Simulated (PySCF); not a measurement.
# Telling isomers of C5H11FSi apart by NMR

Calculated, not measured (PySCF 2.14.0 with density-fitted response routines): shieldings: GIAO PBE0/pcSseg-1, structure optimised with GFN2-xTB. One averaged value for each set of equivalent atoms, non-relativistic, a single conformation, gas phase.

Referencing at the same level of theory: TMS for ¹H (31.72 ppm) and ¹³C (186.93 ppm). Splittings of carbon signals by F and P are missing where no couplings were computed. Where no couplings were computed, multiplicities follow the n + 1 count of equivalent neighbours, and m marks all less simple cases (inequivalent or close neighbours, rings, F or P nearby). Shifts are as computed. Against solution values, carbons near 30 ppm lie about +3 ppm off and those near 130 ppm about +5 ppm. Of 1309 compounds with measured shifts, 239 miss one by over three times the rms of a fit or turn the order of signals round; such compounds aren't used in these exercises.

(1) Tabulate the signals of `C[C@@H](F)[C@H]1CC[SiH2]1`, `CC/C=C/C[SiH2]F`, `C[SiH](C)/C=C/CF`, `C[SiH](C)/C=C\CF` and their relative energies.

(2) What is the quickest way to tell C[C@@H](F)[C@H]1CC[SiH2]1 from C[SiH](C)/C=C/CF?

(3) What is the quickest way to tell C[C@@H](F)[C@H]1CC[SiH2]1 from CC/C=C/C[SiH2]F?

(4) What is the quickest way to tell C[SiH](C)/C=C/CF from C[SiH](C)/C=C\CF?

Answers

(1) 
```json
{"SMILES": "C[C@@H](F)[C@H]1CC[SiH2]1", "carbon types": "2×CH 2×CH2 1×CH3", "δC": "93.4, 38.5, 25.7, 23.9, 5.7", "δH": "4.90 (m, 1H), 4.77 (m, 1H), 4.76 (m, 1H), 2.55 (m, 1H), 2.39 (m, 1H), 1.94 (m, 1H), 1.42 (m, 1H), 1.24 (m, 1H), 1.16 (m, 3H)", "E rel. (kcal/mol)": "36.0"}
{"SMILES": "CC/C=C/C[SiH2]F", "carbon types": "2×CH 2×CH2 1×CH3", "δC": "143.8, 125.6, 32.6, 25.9, 17.7", "δH": "5.88 (m, 1H), 5.45 (m, 1H), 5.02 (m, 2H), 2.14 (m, 2H), 2.02 (m, 2H), 1.03 (t, 3H)", "E rel. (kcal/mol)": "0.0"}
{"SMILES": "C[SiH](C)/C=C/CF", "carbon types": "2×CH 1×CH2 2×CH3", "δC": "150.6, 132.7, 87.4, -2.0", "δH": "6.51 (m, 1H), 6.27 (m, 1H), 5.26 (m, 2H), 4.57 (m, 1H), 0.19 (d, 6H)", "E rel. (kcal/mol)": "27.6"}
{"SMILES": "C[SiH](C)/C=C\\CF", "carbon types": "2×CH 1×CH2 2×CH3", "δC": "156.6, 134.9, 86.8, -2.4", "δH": "7.05 (m, 1H), 6.07 (m, 1H), 5.30 (m, 2H), 4.78 (m, 1H), 0.11 (d, 6H)", "E rel. (kcal/mol)": "30.9"}
```

Energies are electronic energies at PBE0/pcSseg-1 on these geometries, without zero-point or thermal terms, each for the one conformer computed, which needn't be the lowest.

(2) Count the carbon signals: 5 against 4. The first has an sp3 CH bonded to Si at 38.5 ppm, the second an allylic sp3 CH2 bonded to F at 87.4 ppm. Their most deshielded carbons lie at 93.4 and 150.6 ppm. In the proton spectra the most deshielded non-exchanging signals are 4.90 (m, 1H) and 6.51 (m, 1H).

(3) Both give the same number of carbon signals, with the same numbers of each carbon type, so the positions decide. The first has an sp3 CH bonded to Si at 38.5 ppm, the second an alkene CH at 143.8 ppm. Their most deshielded carbons lie at 93.4 and 143.8 ppm. In the proton spectra the most deshielded non-exchanging signals are 4.90 (m, 1H) and 5.88 (m, 1H).

(4) Both give the same number of carbon signals, with the same numbers of each carbon type, so the positions decide. The first has an alkene CH at 150.6 ppm, the second an alkene CH at 156.6 ppm. In the proton spectra the most deshielded non-exchanging signals are 6.51 (m, 1H) and 7.05 (m, 1H).

Run times: 4 timed runs behind this (PBE0/pcSseg-1 NMR shielding; inputs of 18 atoms) took 47 to 62 s of wall time each, on one thread of Arm Neoverse N1. The hosts were shared, so the times are rough.
